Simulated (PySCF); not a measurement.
Several structures and their simulated spectra, in scrambled order.

A. `C=C(OC(F)(F)F)C(C)(C)C`
B. `P1(C=C)(=O)CCC(=O)CC1`
C. `C#CC(C)(C#C)[SiH2]C`
D. SMILES N#CC1=C[C@@H]2C=C(F)[C@H]12

Spectrum 1. ¹³C{¹H} NMR (computed): δ 90.4 (C), 76.9 (CH), 27.5 (CH3), 14.7 (C), -8.2 (CH3).

Spectrum 2. ¹³C{¹H} NMR (computed): δ 172.7 (C), 130.3 (C), 96.1 (CH2), 38.9 (C), 29.3 (CH3).

Spectrum 3. ¹³C{¹H} NMR (computed): δ 177.8 (C), 170.9 (CH), 135.7 (C), 118.7 (C), 116.6 (CH), 59.3 (CH), 39.4 (CH).

Spectrum 4. ¹³C{¹H} NMR (computed): δ 214.9 (C), 145.0 (CH2), 140.9 (CH), 39.8 (CH2), 35.5 (CH2).

Isolated molecule, equivalent nuclei averaged, no relativistic terms, single conformer. GFN2-xTB geometry; GIAO PBE0/pcSseg-1 shieldings; PySCF 2.14.

References, each an isolated molecule treated in the same way: ¹³C (σref 186.93) against TMS. Splittings of carbon signals by F and P are missing where no couplings were computed. Shifts are as computed. Against solution values, carbons near 30 ppm lie about +3 ppm off and those near 130 ppm about +5 ppm. Of 1211 compounds with measured shifts, 218 miss one by over three times the rms of a fit or turn the order of signals round; such compounds aren't used in these exercises.

Q: Which spectrum belongs to which compound?

A: 1–C, 2–A, 3–D, 4–B.

- Spectrum 1 (C): 5 ¹³C signals; δC 90.4 is an alkyne carbon; δC 76.9 is a terminal alkyne carbon.
- Spectrum 2 (A): 5 ¹³C signals; δC 172.7 is an alkene carbon bearing oxygen; δC 130.3 is a CF3 carbon.
- Spectrum 3 (D): 7 ¹³C signals; δC 135.7 is a fully substituted alkene carbon; δC 118.7 is a nitrile carbon.
- Spectrum 4 (B): 5 ¹³C signals; δC 214.9 is a ketone carbonyl carbon; δC 145.0 is a terminal =CH2 carbon.

Run times: 4 timed runs behind this (PBE0/pcSseg-1 NMR shielding; inputs of 13 to 22 atoms) needed 29 to 70 s of wall time each, on one thread of various Arm Neoverse processors. The hosts were shared with other jobs, which can slow a run.
